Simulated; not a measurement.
Neutral oganesson, 118 electrons, occupied as [Rn] 5f14 6d9 7s2 7p6 7d1 (a chosen configuration; the ground configuration is not known). Calculated with a radial shooting solver on a logarithmic mesh with Libxc functionals: Dirac Kohn-Sham, BP86, spin-unpolarised, spherical densities, finite nucleus; open shells fill j = l - 1/2 first; Fermi nuclear charge, rms radius 6.14 fm (estimated from 0.836 A^(1/3) + 0.57 fm).

Unscreened Slater integrals over Kohn-Sham orbitals (eV). Large and small components are both included. Empty in this configuration: 7d5/2.

F0(7d3/2,7d3/2): 3.7677
F2(7d3/2,7d3/2): 1.7863
F0(7d3/2,7p3/2): 4.9797
F2(7d3/2,7p3/2): 1.7493
G1(7d3/2,7p3/2): 1.6119
G3(7d3/2,7p3/2): 0.98496
F0(7d3/2,7p1/2): 5.1281
G1(7d3/2,7p1/2): 0.62995
F0(7d3/2,7s1/2): 5.1656
G2(7d3/2,7s1/2): 0.27984
F0(7d3/2,7d5/2): 3.5086
F2(7d3/2,7d5/2): 1.6493
G2(7d3/2,7d5/2): 1.6390
G4(7d3/2,7d5/2): 1.0298
F0(7p3/2,7p3/2): 9.0168
F2(7p3/2,7p3/2): 4.9188
F0(7p3/2,7p1/2): 10.170
G2(7p3/2,7p1/2): 4.2930
F0(7p3/2,7s1/2): 10.517
G1(7p3/2,7s1/2): 4.2903
F0(7p3/2,7d5/2): 4.4158
F2(7p3/2,7d5/2): 1.3443
G1(7p3/2,7d5/2): 1.0721
G3(7p3/2,7d5/2): 0.65939
F0(7p1/2,7p1/2): 12.224
F0(7p1/2,7s1/2): 12.950
G1(7p1/2,7s1/2): 8.8488
F0(7p1/2,7d5/2): 4.5106
G3(7p1/2,7d5/2): 0.24327
F0(7s1/2,7s1/2): 13.865
F0(7s1/2,7d5/2): 4.5348
G2(7s1/2,7d5/2): 0.14747
F0(7d5/2,7d5/2): 3.2983
F2(7d5/2,7d5/2): 1.5681
F4(7d5/2,7d5/2): 0.98551

Timing: the calculation behind this took 0.26 s (wall time) on one thread (processor not recorded).
